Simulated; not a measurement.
Gas-phase electronic energies from the program, PBE0-D4/def2-TZVP geometries. CCSD(T)/CBS adds triple-zeta CCSD(T) − MP2 to the extrapolated MP2 energy (def2 sets, frozen cores). Functionals use def2-TZVPP. B3LYP here is the variant with VWN-RPA as its local correlation; programs differ in this. Elements past krypton have def2 core potentials. For Sn outer-core shells are correlated without core-valence functions, which leaves a few kJ/mol of doubt a bond. One conformer a species, not always the lowest.

Consider the cleavage of the Sn–B bond: `B[B]([SiH3])[SnH3]` + `FCS` → `FC[S][SnH3]` + `BB[SiH3]`.

`B[B]([SiH3])[SnH3]`:

Z-matrix (Å, degrees):
```
Sn
B 1 2.314
B 1 2.829 2 33.7
H 1 1.706 2 116.7 3 3.3
H 1 1.708 2 107.2 3 124.9
H 1 1.708 2 106.6 3 -118.0
Si 2 1.987 1 115.5 3 -176.7
H 3 1.202 1 103.6 2 -118.9
H 3 1.202 1 103.9 2 118.2
H 7 1.492 2 104.5 1 82.6
H 7 1.486 2 113.6 1 -158.9
H 7 1.488 2 112.7 1 -34.7
```

`FCS`:

Z-matrix (Å, degrees):
```
C
S 1 1.789
F 1 1.375 2 113.1
H 1 1.090 2 110.8 3 121.5
H 1 1.092 2 106.3 3 -118.9
H 2 1.342 1 96.6 3 -76.4
```

`FC[S][SnH3]`:

Cartesian coordinates in Å:
```
F -0.132 -1.903 -0.786
C -0.283 -1.505 0.525
S 0.962 -0.312 1.033
Sn 0.333 1.504 -0.423
H -0.159 -2.379 1.167
H -1.290 -1.097 0.633
H 0.933 2.919 0.309
H 1.008 1.287 -1.970
H -1.372 1.487 -0.488
```

`BB[SiH3]`:

Cartesian coordinates in Å:
```
B 1.265 -0.754 0.914
B -0.194 -0.818 0.241
Si -0.804 0.850 -0.733
H 2.258 -1.030 0.298
H 1.432 -0.325 2.023
H -0.977 -1.722 0.235
H -1.091 0.495 -2.151
H -2.065 1.333 -0.101
H 0.175 1.970 -0.726
```

| level | ΔE (kJ/mol) |
| --- | --- |
| PBE-D4 | -22.2 |
| ωB97X-V | -38.0 |
| ωB97M-V | -33.6 |
| PBE0 | -28.2 |
| B3LYP | -38.0 |
| MP2/def2-TZVPP | -27.9 |
| CCSD/def2-TZVPP | -30.3 |
| MP2/CBS(def2) | -30.6 |

What does CCSD(T)/CBS give? (Best estimate.)

The program gave: -28.9 kJ/mol. The listed levels differ from it by 6.7, -9.1, -4.7, 0.7, -9.1, 1.0, -1.4, -1.7 kJ/mol.

Largest T1 diagnostic among the species: 0.016.

From PBE to PBE0 (25 % exact exchange), in def2-TZVPP and without D4, ΔE moves by −4.6 kJ/mol. In def2-TZVPP, CCSD(T) changes the Hartree–Fock value by +34.4 kJ/mol (the triples alone add +4.1 kJ/mol) and MP2 changes it by +32.7 kJ/mol.

CCSD(T)/CBS has its own doubt, a few kJ/mol and more with outer-core shells, so smaller differences from it don't rank the levels.

Wall times of runs on species here (6 to 12 atoms): PBE-D4/def2-TZVPP single point (4 runs), 1.4 to 3.6 s each on 2 to 4 threads; PBE0-D4/def2-TZVPP single point (4 runs), 1.4 to 4.5 s each on 2 to 4 threads; wB97X-V/def2-TZVPP single point (4 runs), 3.8 to 11 s each on 2 to 4 threads; wB97M-V/def2-TZVPP single point (4 runs), 4.8 to 15 s each on 2 to 4 threads; PBE0-D4/def2-TZVP relaxation (4 runs), 13 to 56 s each on 2 to 4 threads, plus one NVIDIA H100 GPU for one of the runs; PBE0-D4/def2-TZVP vibrational analysis (3 runs), 38 s to 4 min each on 2 to 4 threads. They ran on various AMD EPYC, Arm Neoverse and Intel Xeon processors (where recorded). Some hosts and some GPUs were shared, so the times are rough. The program was a development build.
